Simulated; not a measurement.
`FC[NH][SnH3]` + `OBF` → `FBOCF` + `[NH2][SnH3]`  (substitution at a C–N bond)

Computed with an electronic-structure code on PBE0-D4/def2-TZVP structures; ΔE is electronic, products minus reactants. CBS: MP2 limit from def2 TZ/QZ plus the TZ coupled-cluster correction, frozen cores. This one scheme is used for every species. DFT in def2-TZVPP. def2 core potentials past Kr. For Sn outer-core shells are correlated without core-valence functions, which leaves a few kJ/mol of doubt a bond. Each species was taken in one conformer, which may not be the lowest.

`FC[NH][SnH3]`:

Cartesian coordinates in Å:
```
F -0.020 -1.006 -1.816
C -0.138 -1.371 -0.454
N 0.512 -0.489 0.416
Sn -0.108 1.456 0.488
H 0.278 -2.380 -0.385
H -1.213 -1.392 -0.255
H 1.515 -0.612 0.402
H 0.544 2.083 1.932
H -1.807 1.349 0.525
H 0.438 2.361 -0.852
```

`OBF`:

Cartesian coordinates in Å:
```
O -0.508 -0.475 -0.724
B 0.172 -0.081 0.366
F 0.571 1.184 0.488
H -0.657 0.234 -1.360
H 0.422 -0.863 1.230
```

`FBOCF`:

Z-matrix (Å, degrees):
```
C
F 1 1.365
O 1 1.386 2 109.2
H 1 1.091 2 108.2 3 117.5
H 1 1.095 2 107.8 3 -121.4
B 3 1.352 1 120.6 2 -93.2
F 6 1.318 3 117.2 1 177.0
H 6 1.196 3 122.5 1 -4.1
```

`[NH2][SnH3]`:

Cartesian coordinates in Å:
```
N 1.175 -0.403 0.327
Sn -0.718 0.061 -0.247
H 1.880 0.125 -0.172
H 1.335 -0.255 1.315
H -0.798 -0.284 -1.915
H -1.744 -0.949 0.666
H -1.131 1.705 0.026
```

| level | ΔE (eV) |
| --- | --- |
| PBE | 0.33 |
| MP2/def2-TZVPP | 0.36 |
| SCS-MP2/def2-TZVPP | 0.32 |
| CCSD/def2-TZVPP | 0.30 |

Q: What does CCSD(T)/CBS give? (Estimate.)

A: The calculation gave: +0.34 eV. The listed levels differ from it by -0.01, 0.02, -0.02, -0.04 eV.

Largest T1 diagnostic among the species: 0.013.

The D4 term adds +0.04 eV with B3LYP and +0.02 eV with PBE0; it sums over pairs of atoms, weighted by their polarisabilities, and B3LYP, whose exchange is more repulsive, gets the larger term. In def2-TZVPP, CCSD(T) changes the Hartree–Fock value by +0.12 eV (the triples alone add +0.01 eV) and MP2 changes it by +0.15 eV.

B3LYP here is the variant with VWN-RPA as its local correlation; programs differ in this.

CCSD(T)/CBS has its own doubt, a few kJ/mol and more with outer-core shells, so smaller differences from it don't rank the levels.

Wall times of runs on species here (5 to 10 atoms): PBE0-D4/def2-TZVPP single point (4 runs), 1.6 to 4.8 s each on 2 to 4 threads; PBE0-D4/def2-TZVP relaxation (4 runs), 12 to 43 s each on 2 to 4 threads; PBE0-D4/def2-TZVP vibrational analysis (3 runs), 33 s to 2.9 min each on 2 threads; CCSD(T)/def2-TZVPP single point (4 runs), 9.5 s to 3.1 min each on 2 to 4 threads. They ran on Arm Neoverse N1 or Arm Neoverse V1 (where recorded). Some hosts were shared, so the times are rough. The program was a development build.
